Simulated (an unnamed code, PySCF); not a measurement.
Molecule: SiBr2, net charge 0, triplet state. 
Structure (B3LYP-D3(BJ)/def2-TZVP (unnamed code) minimum search):
SMILES: Br[Si]Br
```xyz
3

Si     0.0030    -0.0043     0.9363
Br     1.0631    -1.6126    -0.1980
Br    -1.0643     1.6143    -0.1765
```
Charge 0, spin multiplicity 3.

Quantity: vertical ionisation energy (to the doublet state of charge +1; each state is the SCF solution reached for its spin), in eV. Cores are frozen in MP2, double hybrids, RPA and coupled cluster. Open shells: UHF or UKS. Spin-orbit coupling is left out. The frozen core is the preceding noble-gas configuration, with the filled d and f shells of earlier blocks. No relativistic terms. CBS marks a two-point X^-3 extrapolation of the correlation energy; Hartree-Fock from the larger set. [CCSD(T)-MP2]/basis is that difference in the basis named.

```tsv
level	program	vertical ionisation energy (eV)	minus last row
HF/def2-SVPD	unnamed code	7.38	0.01
HF/def2-QZVPPD	unnamed code	7.27	-0.10
SVWN5/def2-TZVPD	unnamed code	7.22	-0.15
PBE/def2-TZVPD	unnamed code	7.18	-0.19
r2SCAN/def2-TZVPD	unnamed code	7.44	0.07
B3LYP/def2-TZVPD	unnamed code	7.26	-0.11
BHLYP/def2-TZVPD	unnamed code	7.35	-0.02
M06-2X/def2-TZVPD	PySCF	7.43	0.06
CAM-B3LYP/def2-TZVPD	unnamed code	7.39	0.02
wB97M-V/def2-TZVPD	unnamed code	7.17	-0.20
wB97X-V/def2-TZVPD	unnamed code	7.36	-0.01
B2PLYP/def2-TZVPD	unnamed code	7.21	-0.16
MP2/def2-SVPD	unnamed code	7.33	-0.04
RI-MP2/def2-QZVPPD	unnamed code	7.35	-0.02
RI-MP2/CBS(def2-TZVPPD,def2-QZVPPD)	unnamed code	7.39	0.02
SCS-MP2/def2-SVPD	unnamed code	7.26	-0.11
SCS-MP2/def2-TZVPPD	unnamed code	7.22	-0.15
CCSD(T)/def2-SVPD	unnamed code	7.26	-0.11
CCSD(T)/def2-TZVPPD	unnamed code	7.28	-0.09
RI-MP2/CBS(def2-TZVPPD,def2-QZVPPD)+[CCSD(T)-MP2]/def2-SVPD	unnamed code	7.31	-0.06
RI-MP2/CBS(def2-TZVPPD,def2-QZVPPD)+[CCSD(T)-MP2]/def2-TZVPPD	unnamed code	7.37	0.00
```

For comparison, minus the highest occupied orbital energy (PySCF): 4.38 eV at BP86/def2-TZVPD, 5.72 eV at MN15/def2-TZVPD, 4.49 eV at TPSS/def2-TZVPD.
